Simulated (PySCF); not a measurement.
**Au(CO)I: computed shieldings and shifts**

Au(CO)I, CAuIO, point group C∞v.

Geometry (Å), atoms numbered from 1 in this order:
```xyz
4

Au    0.0290   -0.0171   -0.6155
C    -0.0154   -0.0259    1.3102
O    -0.0311   -0.0343    2.4411
I     0.1008   -0.0132   -3.1661
```

GIAO calculations in PySCF on the PBE0-D3(BJ)/def2-SVP structure: isolated species, scalar relativity only through the core potential, equivalent atoms averaged; basis pcSseg-1 (def2-TZVP on Au, def2-TZVP on I).

Q: Give the isotropic shieldings (ppm) with B3LYP, PBE0.

A: 
```json
{"atoms": "O3", "environment": "oxygen bonded to C", "B3LYP": "-6.6", "PBE0": "-8.2"}
{"atoms": "C2", "environment": "carbon bonded to Au, O", "B3LYP": "23.8", "PBE0": "25.7"}
{"atoms": "HOMO–LUMO gap (eV)", "environment": "–", "B3LYP": "4.28", "PBE0": "4.72"}
```

Q: And the chemical shifts, against references computed in the same way?

A: 
```tsv
atoms	nucleus, reference	B3LYP	PBE0
O3	17O, H2O	340.7	342.8
C2	13C, TMS	155.5	158.7
```

Q: Which part of the shielding of O3 depends on the functional?

A: Diamagnetic: B3LYP 400, PBE0 399 ppm; paramagnetic: B3LYP -407, PBE0 -407 ppm.

Au, I is described by an effective core potential, so it has no shielding of its own here; spin–orbit effects on the atoms bonded to it, which can be large, are absent, and the values of these neighbours are rough. Unscaled 17O shifts of doubly bonded oxygen tend to come out too high, by tens of ppm or more. Experimental scales use liquid or dissolved standards, which lie at an offset from isolated H2O (liquid H2O: subtract about 36 ppm).

Run times: of two timed runs behind this (inputs of 4 atoms), the shorter took 5.7 s of wall time and the longer 7.9 s, on one thread of Intel Xeon 6975P-C. The hosts were shared, so the times are rough.
